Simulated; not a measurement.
C3H9NSi can be A, `C=CCN[SiH3]`, or B, `C/N=C(\C)[SiH3]`.

Isolated molecules relaxed with PBE0-D4/def2-TZVP; ΔE leaves out vibrations. CCSD(T)/CBS is the MP2 limit (def2-TZVPP, def2-QZVPP) plus CCSD(T) − MP2 in def2-TZVPP, frozen cores. Functionals use def2-TZVPP. One conformer a species, not always the lowest.

Task: Which is lower in electronic energy at CCSD(T)/CBS, and by how much? (Best estimate.)

Result: Computed: A, by 12.9 kcal/mol.

Task: Give E(B) − E(A) in kcal/mol with ωB97M-V, B2PLYP, HF/def2-TZVPP, MP2/def2-TZVPP, CCSD(T)/def2-TZVPP, PBE-D4, CCSD/def2-TZVPP. (Best estimate.)

Result: The calculation gave: ωB97M-V 12.4, B2PLYP 12.4, HF/def2-TZVPP 16.2, MP2/def2-TZVPP 12.7, CCSD(T)/def2-TZVPP 12.1, PBE-D4 9.0, CCSD/def2-TZVPP 13.1. None reverses the order clearly.

Largest T1 diagnostic: 0.012.

In def2-TZVPP, CCSD(T) changes the Hartree–Fock value by −4.1 kcal/mol (the triples alone add −1.0 kcal/mol) and MP2 changes it by −3.5 kcal/mol. From PBE to PBE0 (25 % exact exchange), in def2-TZVPP and without D4, E(B) − E(A) moves by +2.1 kcal/mol.

Wall-clock times of runs on species here (14 atoms): PBE-D4/def2-TZVPP single point (2 runs), 3.1 to 3.4 s each; CCSD(T)/def2-TZVPP single point (2 runs), 4.8 to 5.4 min each. They ran on 4 threads of Arm Neoverse V1 (where recorded). Some hosts were shared with other jobs. The program was a development build.
